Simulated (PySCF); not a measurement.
Ga(H)2(OH)(PH3) (GaH6OP), SMILES P.[OH][GaH2] (of its parts, which are bonded in the computed structure), neutral, multiplicity 1.

The structure is a stationary point at B3LYP-D3(BJ)/def2-SVP. The structure was generated by enumeration; whether it is a known compound was not checked.

These are PySCF with C-PCM-PBE0/def2-SVP values and carry that method's errors.

The values are the electrostatic part of the solvation free energy, E(continuum) − E(gas) at the gas-phase geometry, in a cavity of scaled van der Waals radii (PySCF's table); cavitation and dispersion terms are not included. A continuum can't describe solvent molecules that bind to the metal. In vacuum the orbital gap is 7.67 eV. The dipole moment in vacuum is 3.55 D.

Question: Estimate the values in water (ε = 78.36), acetone (ε = 20.49), tetrahydrofuran (ε = 7.43). (Estimate from the structure and the level; the computed values follow.)

Answer: 
```json
[
 {"solvent": "water", "ε": "78.36", "ΔG(elec) (kcal/mol)": "-7.8", "dipole (D)": "4.55", "gap (eV)": "7.92"},
 {"solvent": "acetone", "ε": "20.49", "ΔG(elec) (kcal/mol)": "-7.5", "dipole (D)": "4.50", "gap (eV)": "7.92"},
 {"solvent": "tetrahydrofuran", "ε": "7.43", "ΔG(elec) (kcal/mol)": "-6.7", "dipole (D)": "4.39", "gap (eV)": "7.92"}
]
```
